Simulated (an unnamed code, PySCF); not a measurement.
Cl₃Sc, charge -1, doublet, geometry from GFN2-xTB (such geometries of metal compounds can be far from the true shape) (the multiplicity is a formal guess) (a gas-phase anion, which may not be bound at this level), with bond 4-1 at 1.4 times its length. Base run: CASSCF(5,5)/6-31G in PySCF.

PySCF was given this input:
```python
from pyscf import gto, scf, mcscf
import numpy

mol = gto.M(
    atom='''
Sc   -0.000000   -0.000000   -0.000000
Cl    2.171581   -0.391505   -0.624244
Cl   -0.823194   -0.926461    1.929441
Cl   -1.887741    1.845153   -1.827276
''',
    basis='6-31g',
    charge=-1,
    spin=1,
    verbose=3,
)

mf = scf.ROHF(mol)
mf.kernel()
mc = mcscf.CASSCF(mf, 5, 5)
mc.fix_spin_(ss=0.75)
mc.kernel()
occ = numpy.linalg.eigvalsh(mc.fcisolver.make_rdm1(mc.ci, mc.ncas, mc.nelecas))[::-1]
ss = mc.fcisolver.spin_square(mc.ci, mc.ncas, mc.nelecas)[0]
print('natural occupations', occ.round(4), ' <S^2>', round(ss, 4))
```

Programs used: unnamed code, PySCF; a row that names a program was run with it.

Variants of this job, named by their change:

| change | ΔE vs base (mEh) | natural occupations | <S^2> of the state | outcome |
|---|---|---|---|---|
| base | 0.000 | 1.99 1.98 1.00 0.02 0.01 | 0.75 | converged |
| orbitals = fixed (CASCI) | (withheld) | 2.00 2.00 1.00 0.00 0.00 | 0.75 | converged |
| state_average = 2 states | - | - | - | not converged |
| orbitals = fixed (CASCI); correction = SC-NEVPT2 | -273.1 | 2.00 2.00 1.00 0.00 0.00 | 0.75 | converged |
| fix_spin_ = off | - | - | - | not converged |
| active space = 7 electrons, 9 orbitals | -17.513 | 1.99 1.99 1.98 1.00 0.02 0.01 0.01 0.00 0.00 | 0.75 | converged |
| active space = 7 electrons, 5 orbitals | (withheld) | (withheld) | 0.75 | converged |
| active space = 9 electrons, 7 orbitals | -0.709 | 2.00 2.00 1.99 1.98 1.00 0.02 0.01 | 0.75 | converged |
| code = unnamed | -27.775 | - | - | converged |
| solver = newton | -17.959 | 1.99 1.99 1.00 0.01 0.01 | 0.75 | converged |
| code = unnamed; correction = SC-NEVPT2, all electrons | -286.5 | - | - | converged |

Q: What belongs in the gaps?

A: 
- orbitals = fixed (CASCI), ΔE vs base (mEh): 18.287
- active space = 7 electrons, 5 orbitals, ΔE vs base (mEh): 14.005
- active space = 7 electrons, 5 orbitals, natural occupations: 2.00 2.00 1.99 1.00 0.01

Active orbitals are taken around the Fermi level unless the row says otherwise; CASSCF can end in different local minima, and two programs can end on different orbitals. State-averaged rows give the lowest state.

Open shells are given as the SCF converged; they aren't shown to be the lowest states, and a large step between rows can be another state.

A gas-phase anion may not be bound at this level; its values then depend on the basis.
